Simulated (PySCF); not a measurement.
The dipole of Mo(OCMe2)(CO)5 (`CC(C)=[O]->[Mo](<-[C-]#[O+])(<-[C-]#[O+])(<-[C-]#[O+])(<-[C-]#[O+])<-[C-]#[O+]`) from its density and from atomic charges.

Coordinates (PBE0-D3(BJ)/def2-SVP, Å) and charges (e) from the PBE0/pcSseg-1 (def2-TZVP on Mo) density (PySCF):

```csv
atom,x,y,z,Mulliken,ESP-fitted
Mo1,0.567,-0.408,-1.363,-0.4474,-0.7614
O2,0.347,-0.324,0.870,-0.4742,-0.3836
C3,-0.374,0.237,1.685,+0.1726,+0.7801
C4,-0.192,-0.034,3.143,-0.2561,-0.6174
C5,-1.449,1.185,1.258,-0.3021,-0.6257
H6,0.079,0.901,3.661,+0.1568,+0.1801
H7,-1.143,-0.373,3.584,+0.1532,+0.1781
H8,0.590,-0.787,3.300,+0.1601,+0.1760
H9,-2.256,0.607,0.778,+0.1825,+0.1929
H10,-1.057,1.872,0.493,+0.1799,+0.1898
H11,-1.872,1.751,2.097,+0.1410,+0.1685
C12,0.846,-0.583,-3.300,+0.3525,+0.2628
O13,1.006,-0.688,-4.436,-0.2602,-0.2578
C14,2.603,-0.474,-1.102,+0.2947,+0.3944
O15,3.743,-0.511,-1.019,-0.2196,-0.2425
C16,-1.434,-0.347,-1.735,+0.2798,+0.3559
O17,-2.547,-0.311,-2.012,-0.2352,-0.2568
C18,0.671,1.614,-1.589,+0.2813,+0.3757
O19,0.734,2.744,-1.776,-0.2320,-0.2612
C20,0.492,-2.456,-1.238,+0.2927,+0.3957
O21,0.460,-3.599,-1.226,-0.2202,-0.2434
```

Task: Form Σ q r in debye for every column and set it beside the full dipole.

Result: The full density gives (-2.39, 1.61, 6.87) D, 7.45 D in size; dipole vectors point from the negative to the positive end.

```json
{"scheme": "Mulliken", "μx": "-3.31", "μy": "2.37", "μz": "5.91", "size (D)": "7.18", "share of the full size (%)": "96", "angle to the full dipole (°)": "12"}
{"scheme": "ESP-fitted", "μx": "-2.40", "μy": "1.61", "μz": "6.87", "size (D)": "7.45", "share of the full size (%)": "100", "angle to the full dipole (°)": "0"}
```

Task: Which set comes closest?

Result: Length of the difference vector: ESP-fitted 0.01 D, Mulliken 1.53 D. Closest: ESP-fitted. The schemes that divide the density aren't constrained to reproduce the dipole.

Task: With the origin at the mean of the coordinates, (-0.009, 0.001, 0.003) Å, which are the largest single terms, by size, of the ESP-fitted dipole along the direction of the full one?

Result: C4 -8.74, C3 +6.44, O13 +5.66, C5 -5.64, Mo1 +5.61 D; all 21 atoms together +7.45 D. The single terms depend on the origin, their sum doesn't.

Task: Give the size of the full dipole in other units.

Result: 7.45 D = 2.930 au = 1.551 e·Å = 24.84 × 10⁻³⁰ C·m.

Geometry: PBE0-D3(BJ)/def2-SVP; no solvent, vibrations or thermal averaging. Atoms past krypton carry effective core potentials; spin–orbit coupling is left out.

The run behind these numbers computed NMR shieldings as well. Hardware: an Intel Xeon 6975P-C with 2 threads (shared host). Cost: 67 s wall, 2.6 min CPU (grids of density and orbitals included), 2.5 GiB resident at most.
